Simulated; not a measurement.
The tellurium ion Te30+, 22 electrons, occupied as [Ar] 3d3 4f1 (not the ground configuration).

Method: non-relativistic Kohn-Sham, LDA (Slater exchange, Perdew-Wang correlation), spin-polarised, spherical densities, point nucleus; open shells are filled with parallel spins first (spin-orbit coupling, left out, can overturn this in heavy ions); relativity is left out, which matters for an element this heavy; computed with a radial shooting solver on a logarithmic mesh with Libxc functionals.

Energy parts (hartree):
part                        energy
total                  -5975.35904
kinetic                 5973.45560
electron-nucleus      -13016.32966
Hartree                 1185.13052
exchange-correlation    -117.61549

Orbitals (lengths in bohr, moments of r in powers of bohr):
orbital  occ.  eigenvalue (hartree)  <1/r>      <r>      <r^4>
1s up       1             -1167.528  51.43  0.02926  3.315e-06
1s down     1             -1167.517  51.43  0.02926  3.314e-06
2s up       1             -217.6340  11.87   0.1252  0.0005684
2s down     1             -217.2234  11.88   0.1251  0.0005664
2p up       3             -207.8058  11.86   0.1066  0.0003687
2p down     3             -207.4997  11.87   0.1065  0.0003668
3s up       1             -76.15697  4.654   0.3131    0.01824
3s down     1             -75.69210  4.643   0.3136    0.01834
3p up       3             -72.33499  4.604   0.3001    0.01646
3p down     3             -71.85050  4.591   0.3006    0.01657
3d up       3             -65.88007  4.494   0.2643    0.01115
3d down     0             -65.31107  4.487   0.2649    0.01127
4f up       1             -30.93488  2.136   0.5333     0.1539
4f down     0             -30.58666  2.126   0.5358     0.1571

The highest occupied level is 4f up at -841.78 eV. The configuration is held as typed, so some empty levels lie below it. Summed over all electrons, <r^2> = 1.531 bohr^2, which gives a Langevin (diamagnetic) susceptibility term of -1.21 x 10^-6 cm^3/mol. Virial ratio -V/T = 2.00032. The electron density at the nucleus is 9.898e+04 e/bohr^3. The density falls to 0.001 e/bohr^3 at r = 1.23 bohr. Spin moment in Bohr magnetons: 4.

Run time: the run behind this needed 0.1 s (wall time) on one thread of Arm Neoverse V2. The host was shared with other jobs, which can slow a run.
